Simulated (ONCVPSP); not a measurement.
## PBEsol ONCV dataset for lutetium, scalar-relativistic all-electron reference.

Input for ONCVPSP 4.0.1:

```
# ATOM AND REFERENCE CONFIGURATION
# atsym  z   nc   nv     iexc    psfile
  Lu 71.00    9    5  -116133      upf
#
#   n    l    f
    1    0    2.00
    2    0    2.00
    2    1    6.00
    3    0    2.00
    3    1    6.00
    3    2   10.00
    4    0    2.00
    4    1    6.00
    4    2   10.00
    4    3   14.00
    5    0    2.00
    5    1    6.00
    5    2    1.00
    6    0    2.00
#
# PSEUDOPOTENTIAL AND OPTIMIZATION
# lmax
    3
#
#   l,   rc,      ep,       ncon, nbas, qcut
    0    1.85    0.00    4    8    8.60
    1    1.40    0.00    4    7    5.20
    2    3.50    0.00    3    8    4.80
    3    0.75    0.00    3    8   22.00
#
# LOCAL POTENTIAL
# lloc, lpopt,  rc(5),   dvloc0
    4    5    0.65    3.00
#
# VANDERBILT-KLEINMAN-BYLANDER PROJECTORs
# l, nproj, debl
    0    3    3.50
    1    1    0.30
    2    3    0.60
    3    2    3.60
#
# MODEL CORE CHARGE
# icmod, fcfact, rcfact
    0    0.00    0.00
#
# LOG DERIVATIVE ANALYSIS
# epsh1, epsh2, depsh
   -4.00    5.00    0.02
#
# OUTPUT GRID
# rlmax, drl
    6.00    0.01
#
# TEST CONFIGURATIONS
# ncnf
    4
# nvcnf
#   n    l    f
    5
    4    3   14.00
    5    0    2.00
    5    1    6.00
    5    2    1.00
    6    0    1.00
#
    5
    4    3   14.00
    5    0    2.00
    5    1    6.00
    5    2    1.00
    6    0    0.00
#
    5
    4    3   14.00
    5    0    2.00
    5    1    6.00
    5    2    0.00
    6    0    0.00
#
    5
    4    3   14.00
    5    0    2.00
    5    1    5.00
    5    2    1.00
    6    0    2.00
#
```

Command:

```bash
oncvpsp.x < Lu.dat > Lu.out
```

Resulting log (shortened: citation, most of the input echo, consistency checks and plot data are left out):

```
ONCVPSP  (Optimized Norm-Conservinng Vanderbilt PSeudopotential)
scalar-relativistic version 4.0.1

#   n    l    f        energy (Ha)
    1    0    2.00    -2.3233782E+03
    2    0    2.00    -3.9550422E+02
    2    1    6.00    -3.4795845E+02
    3    0    2.00    -8.9621588E+01
    3    1    6.00    -7.5356799E+01
    3    2   10.00    -5.8231652E+01
    4    0    2.00    -1.7830037E+01
    4    1    6.00    -1.3149356E+01
    4    2   10.00    -7.0471616E+00
    4    3   14.00    -3.5470226E-01
    5    0    2.00    -2.2448589E+00
    5    1    6.00    -1.1641845E+00
    5    2    1.00    -6.4965231E-02
    6    0    2.00    -1.7183639E-01

Reference configufation results
  iterations    41
  all-electron total energy (Ha)   -1.45588829D+04

Begin loop to  construct optimized pseudo wave functions
and semi-local pseudopoentials for all angular momenta

   Wellstate for l =  0  n =  8
     eigenvalue =   3.3282
     asymptotic potential =   3.8282
     half-point radius =  3.5754

Calculating optimized projector #   1

 for l=   0

    Fraction of norm inside rc  0.943873
    Optimizing pswf for qcut=   8.60 a_B^-1,  ecut=  36.97 Ha
    Residual kinetic energy error=  1.92D-08 Ha

    Energy error per electron        Cutoff
         Ha          eV             Ha
         0.01000     0.27211       15.94
         0.00100     0.02721       20.87
         0.00010     0.00272       24.97
         0.00001     0.00027       28.46

Calculating optimized projector #   2

 for l=   0

    Fraction of norm inside rc  0.051421
    Optimizing pswf for qcut=   8.60 a_B^-1,  ecut=  36.97 Ha
    Residual kinetic energy error=  3.33D-09 Ha

    Energy error per electron        Cutoff
         Ha          eV             Ha
         0.01000     0.27211       11.69
         0.00100     0.02721       18.08
         0.00010     0.00272       23.07
         0.00001     0.00027       27.27

Calculating optimized projector #   3

 for l=   0

    Fraction of norm inside rc  0.114168
    Optimizing pswf for qcut=   8.60 a_B^-1,  ecut=  36.97 Ha
    Residual kinetic energy error=  1.22D-07 Ha

    Energy error per electron        Cutoff
         Ha          eV             Ha
         0.01000     0.27211       17.85
         0.00100     0.02721       23.30
         0.00010     0.00272       27.80
         0.00001     0.00027       31.47

Calculating optimized projector #   1

 for l=   1

    Fraction of norm inside rc  0.559887
    Optimizing pswf for qcut=   5.19 a_B^-1,  ecut=  13.46 Ha
    Residual kinetic energy error=  1.28D-02 Ha

    Energy error per electron        Cutoff
         Ha          eV             Ha
         0.01000     0.27211       14.91
         0.00100     0.02721       63.11
         0.00010     0.00272       76.48
         0.00001     0.00027      104.36

   Wellstate for l =  2  n =  7
     eigenvalue =   0.5350
     asymptotic potential =   1.0350
     half-point radius =  8.5824

   Wellstate for l =  2  n =  7
     eigenvalue =   1.1350
     asymptotic potential =   1.6350
     half-point radius =  5.5502

Calculating optimized projector #   1

 for l=   2

    Fraction of norm inside rc  0.725366
    Optimizing pswf for qcut=   4.80 a_B^-1,  ecut=  11.52 Ha
    Residual kinetic energy error=  2.25D-08 Ha

    Energy error per electron        Cutoff
         Ha          eV             Ha
         0.01000     0.27211        5.20
         0.00100     0.02721        6.87
         0.00010     0.00272        8.25
         0.00001     0.00027        9.26

Calculating optimized projector #   2

 for l=   2

    Fraction of norm inside rc  0.173970
    Optimizing pswf for qcut=   4.80 a_B^-1,  ecut=  11.52 Ha
    Residual kinetic energy error=  1.28D-07 Ha

    Energy error per electron        Cutoff
         Ha          eV             Ha
         0.01000     0.27211        5.39
         0.00100     0.02721        7.22
         0.00010     0.00272        8.64
         0.00001     0.00027        9.83

Calculating optimized projector #   3

 for l=   2

    Fraction of norm inside rc  0.377719
    Optimizing pswf for qcut=   4.80 a_B^-1,  ecut=  11.52 Ha
    Residual kinetic energy error=  1.63D-06 Ha

    Energy error per electron        Cutoff
         Ha          eV             Ha
         0.01000     0.27211        6.68
         0.00100     0.02721        8.30
         0.00010     0.00272        9.54
         0.00001     0.00027       10.94

   Wellstate for l =  3  n =  6
     eigenvalue =   3.2453
     asymptotic potential =   3.7453
     half-point radius =  2.8122

Calculating optimized projector #   1

 for l=   3

    Fraction of norm inside rc  0.639620
    Optimizing pswf for qcut=  22.00 a_B^-1,  ecut= 241.95 Ha
    Residual kinetic energy error=  1.61D-05 Ha

    Energy error per electron        Cutoff
         Ha          eV             Ha
         0.01000     0.27211      181.47
         0.00100     0.02721      205.68
         0.00010     0.00272      224.80
         0.00001     0.00027      352.01

Calculating optimized projector #   2

 for l=   3

    Fraction of norm inside rc  0.038040
    Optimizing pswf for qcut=  22.00 a_B^-1,  ecut= 241.95 Ha
    Residual kinetic energy error=  3.52D-06 Ha

    Energy error per electron        Cutoff
         Ha          eV             Ha
         0.01000     0.27211      158.48
         0.00100     0.02721      190.70
         0.00010     0.00272      214.69
         0.00001     0.00027      233.52

Construct Vanderbilt / Kleinmman-Bylander projectors

B matrix Hermiticity error, ll=   0
   1   2    2.1164E-04
   1   3    7.2213E-04
   2   3   -1.6206E-04

  Orthonormal projector coefficients  2.9123E+01  4.1877E+00  9.1941E-01

B matrix Hermiticity error, ll=   2
   1   2   -2.4701E-05
   1   3   -5.6658E-05
   2   3   -2.8842E-05

  Orthonormal projector coefficients  7.2495E+00 -5.0933E-01 -2.4304E-01

B matrix Hermiticity error, ll=   3
   1   2   -9.2916E-04

  Orthonormal projector coefficients -3.2450E+01 -8.9551E+00

Pseudoatom total energy -270.348745

Diagnostic tests using Vanderbilt-Kleinman-Bylander pseudopotentials
  1 or more projectors used as specified by nproj input data

   l    rcore       rmatch      e in        delta e   norm test  slope test

   0   1.8607902   1.9172879  -2.2448589   0.0000028   1.0001842   1.0001776
   0   1.8607902   1.9172879  -0.1718364   0.0000025   1.0000348   1.0000280
   0   1.8607902   1.9172879   3.3281636   0.0000559   1.0003568   1.0003568

   1   1.4047283   1.4473789  -1.1641845  -0.0000143   0.9999982   1.0000255

   2   3.5081922   3.6147085  -0.0649652  -0.0000013   1.0000279   1.0000161
   2   3.5081922   3.6147085   0.5350348  -0.0000024   1.0000877   1.0000877
   2   3.5081922   3.6147085   1.1350348   0.0000028   1.0001000   1.0001000

   3   0.7540538   0.7769485  -0.3547023   0.0000118   1.0004323   1.0001761
   3   0.7540538   0.7769485   3.2452977  -0.0001201   1.0010188   1.0010188

 Testing for bound ghosts
   n   l    E NL Schr. Eq   E Basis Diag.   E Cutoff

       0                      -25.372120    101.30  WARNING - GHOST(-)
   1   0       -2.244856       -2.244852    101.30
   2   0       -0.171834       -0.121626    101.30

       1                       -9.832829     78.00  WARNING - GHOST(-)
   2   1       -1.164199       -1.162886     78.00

       2                       -0.275782     36.01  WARNING - GHOST(-)
   3   2       -0.064967       -0.064501     36.01

   4   3       -0.354690       -0.327930    682.99

 Testing for highly-localized positive-energy ghosts
       l    <radius>/rc     E Basis Diag.   E Cutoff

Test configuration 0

   n   l     f        eae           eps        diff
   1   0  2.0000-2323.37821153
   2   0  2.0000 -395.50421633
   2   1  6.0000 -347.95844999
   3   0  2.0000  -89.62158821
   3   1  6.0000  -75.35679894
   3   2 10.0000  -58.23165170
   4   0  2.0000  -17.83003700
   4   1  6.0000  -13.14935638
   4   2 10.0000   -7.04716163
   4   3 14.0000   -0.35470226   -0.35469049    1.18D-05
   5   0  2.0000   -2.24485892   -2.24485611    2.82D-06
   5   1  6.0000   -1.16418454   -1.16419880   -1.43D-05
   5   2  1.0000   -0.06496523   -0.06496658   -1.35D-06
   6   0  2.0000   -0.17183639   -0.17183385    2.54D-06

    Total energies and differences
      AE_ref= -1.45588829D+04  AE_tst= -1.45588829D+04  dif=  0.00D+00
      PS_ref= -2.70348745D+02  PS_tst= -2.70348745D+02  dif=  1.76D-12
      PSP excitation error= -1.76D-12

Test configuration 1

   n   l     f        eae           eps        diff
   1   0  2.0000-2323.62724347
   2   0  2.0000 -395.75189771
   2   1  6.0000 -348.20620746
   3   0  2.0000  -89.86888019
   3   1  6.0000  -75.60409935
   3   2 10.0000  -58.47893326
   4   0  2.0000  -18.07745598
   4   1  6.0000  -13.39680415
   4   2 10.0000   -7.29459369
   4   3 14.0000   -0.60206808   -0.60368277   -1.61D-03
   5   0  2.0000   -2.49260225   -2.49362593   -1.02D-03
   5   1  6.0000   -1.41190637   -1.41267370   -7.67D-04
   5   2  1.0000   -0.29042168   -0.29062568   -2.04D-04
   6   0  1.0000   -0.37586691   -0.37588460   -1.77D-05

    Total energies and differences
      AE_ref= -1.45588829D+04  AE_tst= -1.45586113D+04  dif=  2.72D-01
      PS_ref= -2.70348745D+02  PS_tst= -2.70077091D+02  dif=  2.72D-01
      PSP excitation error= -6.19D-05

Test configuration 2

   n   l     f        eae           eps        diff
   1   0  2.0000-2323.92213374
   2   0  2.0000 -396.04477677
   2   1  6.0000 -348.49921769
   3   0  2.0000  -90.16069655
   3   1  6.0000  -75.89593389
   3   2 10.0000  -58.77080778
   4   0  2.0000  -18.36963001
   4   1  6.0000  -13.68909105
   4   2 10.0000   -7.58696013
   4   3 14.0000   -0.89430801   -0.89787042   -3.56D-03
   5   0  2.0000   -2.78577317   -2.78809644   -2.32D-03
   5   1  6.0000   -1.70358191   -1.70540294   -1.82D-03
   5   2  1.0000   -0.55172754   -0.55206479   -3.37D-04

    Total energies and differences
      AE_ref= -1.45588829D+04  AE_tst= -1.45581254D+04  dif=  7.57D-01
      PS_ref= -2.70348745D+02  PS_tst= -2.69590871D+02  dif=  7.58D-01
      PSP excitation error= -3.98D-04

Test configuration 3

psatom: WARNING lschvkbb convergence error n,l,iter=   3   2   3
ea(ii),et,emin,emax -6.496658E-02 -7.146324E-02 -7.146324E-02 -7.146324E-02
run_config: WARNING for fully non-local PS atom, stg. 1
 WARNING no output for configuration 4

Test configuration 4

   n   l     f        eae           eps        diff
   1   0  2.0000-2323.84905775
   2   0  2.0000 -395.96058147
   2   1  6.0000 -348.41651885
   3   0  2.0000  -90.06577745
   3   1  6.0000  -75.80126324
   3   2 10.0000  -58.67679971
   4   0  2.0000  -18.27814729
   4   1  6.0000  -13.59888058
   4   2 10.0000   -7.49796814
   4   3 14.0000   -0.80107508   -0.80351063   -2.44D-03
   5   0  2.0000   -2.68075792   -2.68518839   -4.43D-03
   5   1  5.0000   -1.57981530   -1.58371034   -3.90D-03
   5   2  1.0000   -0.38958117   -0.38592735    3.65D-03
   6   0  2.0000   -0.43025985   -0.43081122   -5.51D-04

    Total energies and differences
      AE_ref= -1.45588829D+04  AE_tst= -1.45575201D+04  dif=  1.36D+00
      PS_ref= -2.70348745D+02  PS_tst= -2.68981723D+02  dif=  1.37D+00
      PSP excitation error= -4.28D-03
```

Note: ghosts flagged at negative energy: s at -690.4 eV, p at -267.6 eV, d at -7.5 eV; no localised positive-energy state flagged. A true bound ghost makes a file unfit for plane-wave use.

The run took about 5.5 s on one core of a shared server CPU.
